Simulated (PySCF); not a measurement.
The same groups moved round the core (butadiene methoxy). All species are isolated molecules in the gas phase. One relaxed conformer stands for each flexible species; it need not be the lowest. Strings in code marks are SMILES.

The brightest of the four lowest singlets (TDA) from two functionals at the same geometries (B3LYP-D3(BJ)/def2-TZVP), both in PySCF: PBE-D3(BJ)/def2-TZVP and B3LYP-D3(BJ)/def2-TZVP. B3LYP has the VWN-RPA correlation part, as in Gaussian. Excitations are Tamm–Dancoff values on a coarser integration grid. The basis has no diffuse functions, so Rydberg states are missing or too high.

| species | PBE-D3(BJ)/def2-TZVP (eV) |
|---|---|
| `C=CC(=C)OC` (C–C–C–O torsion 0°, C–C–O–C torsion 0°) | 6.40 |
| `C=C/C=C/OC` (C–C–C–C torsion -180°, C–C–O–C torsion 0°) | 5.65 |
| `C=C/C=C\OC` (C–C–C–C torsion -180°, C–C–O–C torsion 180°) | 5.22 |

Problem. What does B3LYP-D3(BJ)/def2-TZVP give for each?

Solution. 
- `C=CC(=C)OC` (C–C–C–O torsion 0°, C–C–O–C torsion 0°): 6.68
- `C=C/C=C/OC` (C–C–C–C torsion -180°, C–C–O–C torsion 0°): 5.88
- `C=C/C=C\OC` (C–C–C–C torsion -180°, C–C–O–C torsion 180°): 5.51
Over these rows, drawn at random from the members with no instability flagged (it was tested for open shells, ions and some series alone), PBE minus B3LYP-D3(BJ): mean -0.26 eV, from -0.29 eV to -0.23 eV.
